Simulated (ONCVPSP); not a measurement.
# Building the ONCV potential for astatine (At) (LDA (Perdew-Wang 92), scalar-relativistic).

ONCVPSP 4.0.1 input, shortened (lines: element, Z, core and valence counts, functional; n l f; lmax; l rc ep ncon nbas qcut; lloc lpopt rc5 dvloc0; l nproj debl; icmod fcfact rcfact), LDA (Perdew-Wang 92), scalar-relativistic:

```
  At 85.00   13    2  -001012      upf
    1    0    2.00
    2    0    2.00
    2    1    6.00
    3    0    2.00
    3    1    6.00
    3    2   10.00
    4    0    2.00
    4    1    6.00
    4    2   10.00
    4    3   14.00
    5    0    2.00
    5    1    6.00
    5    2   10.00
    6    0    1.50
    6    1    5.50
    1
    0    1.50    0.00    4    7    3.90
    1    2.35    0.00    4    7    3.40
    4    3    1.50    6.00
    0    2    0.40
    1    2    2.20
    2    0.20    1.00
```

In the s channel the program set the typed energies aside and used -0.740, 0.250 Ha.

Poles of the logarithmic derivatives, all-electron (AE) and pseudo (PS). s: poles at 5.0 (AE) and 4.9 (PS) Ha. p: poles at 1.0 (AE) and 1.0 (PS) Ha. Test radii: s 1.53, p 2.39 bohr.

* Cutoffs needed: 50 Ha and 64 Ha (the cutoffs (Ha) at which the residual kinetic energy of the hardest occupied pseudo-wave falls to 1 and 0.1 mHa per electron)
* Ghost test: ghosts flagged at negative energy: s at -185.3 eV; GHOST(+) flags only above 600 eV; a true bound ghost makes a file unfit for plane-wave use
* Largest excitation error: -24 meV (all-electron minus pseudo) for 6s2 6p3, out of 4 test configurations
* rms error of d²Exc/dni dnj: 9.87 mHa without and 2.21 mHa with the model core

The ONCVPSP run behind this took 3.1 s of wall time on one thread (processor not recorded).
